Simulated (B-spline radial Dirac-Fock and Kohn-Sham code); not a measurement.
Core-level shifts of curium with charge state

Model: Dirac-Fock (average of configuration) total-energy differences with a finite nucleus, the Breit interaction including its frequency dependence, and self-energy and vacuum-polarisation corrections. Program: a radial atomic solver. Each ion is free and in its tabulated ground configuration. No correlation.

Reference: Cm⁴¹⁺, [Kr] 4d10 4f9, with L3 (2p3/2) 20591.0 eV, M1 (3s) 7930.1 eV, M2 (3p1/2) 7535.1 eV, M3 (3p3/2) 6425.1 eV, N5 (4d5/2) 2314.7 eV, Kα1 (K-L3) 109278.7 eV, Kβ1 (K-M3) 123444.6 eV, Lα1 (L3-M5) 14993.2 eV. Shifts from it, in eV (a dash: the subshell is empty, belongs to an open shell averaged over j, or its hole state is left out as unreliable):

```csv
ion,configuration,L3 (2p3/2),M1 (3s),M2 (3p1/2),M3 (3p3/2),N5 (4d5/2),Kα1,Kβ1,Lα1
Cm⁴²⁺,[Kr] 4d10 4f8,+88.1,+87.8,+87.9,+87.0,+70.2,-1.88,-0.75,+0.68
Cm⁴³⁺,[Kr] 4d10 4f7,+177.7,+177.0,+177.2,+175.3,+141.2,-3.81,-1.38,+1.49
Cm⁴⁴⁺,[Kr] 4d10 4f6,+268.7,+267.6,+267.9,+264.8,+213.1,-5.79,-1.88,+2.42
Cm⁴⁵⁺,[Kr] 4d10 4f5,+361.3,+359.4,+359.9,+355.7,+285.8,-7.81,-2.25,+3.50
Cm⁴⁶⁺,[Kr] 4d10 4f4,+455.3,+452.6,+453.3,+447.9,+359.4,-9.88,-2.47,+4.71
```

Over this range L3 (2p3/2) moves by +455.3 eV and Kα1 by -9.9 eV: a line is a difference of two levels that shift in the same direction.

Values without a named source are computed, but for edge energies of neutral atoms, which are taken from tables.
